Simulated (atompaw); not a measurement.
**Pseudopotential generation for indium: PAW (atompaw), LDA (PW92), scalar-relativistic.**

In (Z = 49), PAW, made with atompaw 4.2.0.5 (LDA (PW92), scalar-relativistic). Core [Ar] 3d10 4s2, reference 4p6 4d10 5s1 5p0 (charge +2). Waves: 5s (bound): rc 2.40 bohr; 5s channel at -0.95 Ry: rc 2.40 bohr; 4p (bound): rc 1.25 bohr; 5p (bound, empty): rc 1.90 bohr; 4d (bound): rc 2.40 bohr; 4d channel at -2.15 Ry: rc 2.40 bohr. Local part: troulliermartins scheme with l = 3 at 0 Ry, radius 1.80 bohr. Core correction: smooth core density matched at 2.15 bohr. Augmentation charge: sinc compensation charge, radius 1.85 bohr; PAW radius 2.40 bohr; waves and projectors: custom rrkj gramschmidtortho.

All-electron outer shells of the reference configuration (LDA (PW92), scalar-relativistic, ld1.x):

| shell | level (eV) | outermost node (bohr) | outermost maximum (bohr) |
| --- | --- | --- | --- |
| 4s | -137.67 | 0.41 | 0.77 |
| 4p | -96.26 | 0.42 | 0.82 |
| 4d | -36.76 | 0.40 | 0.94 |
| 5s | -24.12 | 1.02 | 2.03 |
| 5p | -16.52 | 1.13 | 2.42 |

Problem. Does the generator finish with these settings?

Solution. No. atompaw 4.2.0.5 stopped with "atompaw: The overlap operator has at least one negative eigenvalue!": the overlap operator built from these waves and projectors is not positive definite.

Cost: the atompaw run behind this lasted 1.5 s of wall time on one thread (processor not recorded).
